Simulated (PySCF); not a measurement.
## Structure from NMR data

An unknown has the formula C5H4FN. Its calculated NMR data are:

1H NMR (500 MHz, computed): δ 7.36 (dq, J = 84.8, 1.5 Hz, 1H), 6.91 (m, 1H), 6.22 (ddd, J = 18.6, 2.6, 1.4 Hz, 1H), 5.95 (ddd, J = 12.1, 3.0, 2.0 Hz, 1H).

13C{1H} NMR (computed): δ 169.8 (CH, d, J = 365.9 Hz), 131.2 (CH, d, J = 1.6 Hz), 128.8 (CH2), 118.2 (C, d, J = 8.9 Hz), 108.9 (C, d, J = 13.1 Hz).

Isolated molecule, single conformer, no relativistic terms. Coordinates at the GFN2-xTB level; couplings computed with B3LYP/pcJ-1 (spin–dipole term only in couplings to heteroatoms); shieldings: GIAO PBE0/pcSseg-1; PySCF 2.14.0 with density-fitted response routines.

δ = σ(ref) − σ, references computed at the same level: 1H (σ = 31.72 ppm) and 13C (σ = 186.93 ppm) against TMS.

Problem. Which candidate is it?
A. N#C[C@H]1CC=C1F
B. C=C/C(C#N)=C\F
C. Fc1cccnc1
D. Fc1ccncc1
E. CC#C[C@@H](F)C#N

Solution. B. 

The formula gives 4 degrees of unsaturation (no ring in the answer). 5 carbon signals for 5 carbons: no two carbons are equivalent. Carbon types of the structure: 2 × C, 2 × CH, 1 × CH2, which accounts for all hydrogens. δC 169.8, 131.2: alkene CH. δC 128.8: terminal =CH2 carbon; as expected for a trigonal carbon in a double bond. δC 118.2: nitrile carbon; this is the usual window of a C≡N carbon, which has no attached hydrogen. δC 108.9: fully substituted alkene carbon; the olefinic region. δH 6.22, 5.95: hydrogen on a terminal =CH2 carbon; a vinylic proton, deshielded by the sp2 carbon and the C=C anisotropy.

The others: Fc1cccnc1 has carbons computed at 169.3, 151.1, 144.5, 129.3, 128.7, with a different DEPT pattern; Fc1ccncc1 would give 3 carbon signals, not 5; CC#C[C@@H](F)C#N would give 2 signals for carbon-bound and other non-exchanging H, not 4; N#C[C@H]1CC=C1F has carbons computed at 158.7, 121.6, 116.4, 34.8, 27.6.

C–F couplings over four or more bonds (about 3 Hz to the para carbon of a fluoroarene) are left out. Common functionals overestimate the size of one-bond C–F couplings by tens of Hz; these are unscaled. Multiplet labels drop couplings under 1 Hz and merge nearly equal ones. Unscaled 3J(H,H) at this level run about 10 % above measured values. Shifts are as computed. Against solution values, carbons near 30 ppm lie about +3 ppm off and those near 130 ppm about +5 ppm. Of 1211 compounds with measured shifts, 218 miss one by over three times the rms of a fit or turn the order of signals round; such compounds aren't used in these exercises.

Wall times with 11 atoms in the input: PBE0/pcSseg-1 NMR shielding (5 runs), 8.8 to 35 s each; B3LYP/pcJ-1 indirect spin-spin coupling, 21 s. They ran on one thread (processor not recorded). Each time covers all that its run computed.
